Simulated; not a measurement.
The seaborgium ion Sg13+, configuration [Rn] 5f7.

All-electron calculation, non-relativistic Kohn-Sham, TPSS, spin-polarised, spherical densities, point nucleus; open shells are filled with parallel spins first (spin-orbit coupling, left out, can overturn this in heavy ions); meta-GGA in the generalised Kohn-Sham scheme; relativity is left out, which matters for an element this heavy. Program: a radial shooting solver on a logarithmic mesh with Libxc functionals.

Energy parts (hartree):
| part | energy |
|---|---|
| total | -35871.5216 |
| kinetic | 35865.8355 |
| electron-nucleus | -84192.6003 |
| Hartree | 12992.7325 |
| exchange-correlation | -537.4894 |

Orbitals (lengths in bohr, moments of r in powers of bohr; r(max) is where P^2 peaks):
| orbital | occ. | eigenvalue (hartree) | <1/r> | r(max) |
|---|---|---|---|---|
| 1s up | 1 | -4966.472 | 105.5 | 0.009467 |
| 1s down | 1 | -4966.472 | 105.5 | 0.009467 |
| 2s up | 1 | -894.6184 | 25.16 | 0.05101 |
| 2s down | 1 | -894.6133 | 25.16 | 0.05101 |
| 2p up | 3 | -869.7253 | 25.21 | 0.03942 |
| 2p down | 3 | -869.7224 | 25.21 | 0.03942 |
| 3s up | 1 | -243.7106 | 10.04 | 0.1367 |
| 3s down | 1 | -243.6199 | 10.04 | 0.1366 |
| 3p up | 3 | -231.1914 | 10.01 | 0.1277 |
| 3p down | 3 | -231.1083 | 10.01 | 0.1277 |
| 3d up | 5 | -207.8742 | 9.973 | 0.09897 |
| 3d down | 5 | -207.8123 | 9.974 | 0.09895 |
| 4s up | 1 | -73.45507 | 4.684 | 0.2923 |
| 4s down | 1 | -73.43248 | 4.685 | 0.2923 |
| 4p up | 3 | -67.38335 | 4.614 | 0.2879 |
| 4p down | 3 | -67.35599 | 4.615 | 0.2880 |
| 4d up | 5 | -56.02220 | 4.484 | 0.2739 |
| 4d down | 5 | -55.98272 | 4.485 | 0.2740 |
| 4f up | 7 | -40.11551 | 4.297 | 0.2261 |
| 4f down | 7 | -40.04407 | 4.297 | 0.2263 |
| 5s up | 1 | -24.08662 | 2.304 | 0.5764 |
| 5s down | 1 | -23.83555 | 2.308 | 0.5752 |
| 5p up | 3 | -21.47388 | 2.226 | 0.5863 |
| 5p down | 3 | -21.21708 | 2.230 | 0.5850 |
| 5d up | 5 | -16.74936 | 2.064 | 0.6074 |
| 5d down | 5 | -16.48477 | 2.066 | 0.6056 |
| 5f up | 7 | -10.73897 | 1.774 | 0.6494 |
| 5f down | 0 | -10.47858 | 1.768 | 0.6482 |
| 6s up | 1 | -9.74883 | 1.161 | 1.109 |
| 6s down | 1 | -9.64562 | 1.146 | 1.115 |
| 6p up | 3 | -8.74398 | 1.101 | 1.159 |
| 6p down | 3 | -8.65653 | 1.086 | 1.166 |

The highest occupied level is 6p down at -235.56 eV. The configuration is held as typed, so some empty levels lie below it. The spin density at the nucleus is -0.414 e/bohr^3 (1s 0.013, 2s -1.010, 3s -3.098, 4s -0.733, 5s -4.021, 6s 8.434). The density falls to 0.001 e/bohr^3 at r = 2.45 bohr.

The calculation behind this took 0.25 s of wall time on one thread (processor not recorded).
